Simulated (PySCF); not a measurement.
A series of substituents X on one scaffold: cyclopropyl-X. All species are isolated molecules in the gas phase. One relaxed conformer stands for each flexible species; it need not be the lowest. Strings in code marks are SMILES.

Delta-SCF ions had no search for a lower state. 

A: X = AlH2 (`[AlH2][CH]1CC1`)
B: X = methoxy (`C1C(OC)C1` (C–O–C–C torsion 83°))
C: X = vinyl
D: X = thioformyl (`C1(CC1)C=S` (S–C–C–C torsion 147°))

Question: Rank these by HOMO (lowest first), as M06-2X/def2-TZVP // B3LYP-D3(BJ)/def2-TZVP (PySCF) gives it.

Answer: A (-8.76 eV), B (-8.63 eV), C (-8.00 eV), D (-7.52 eV)
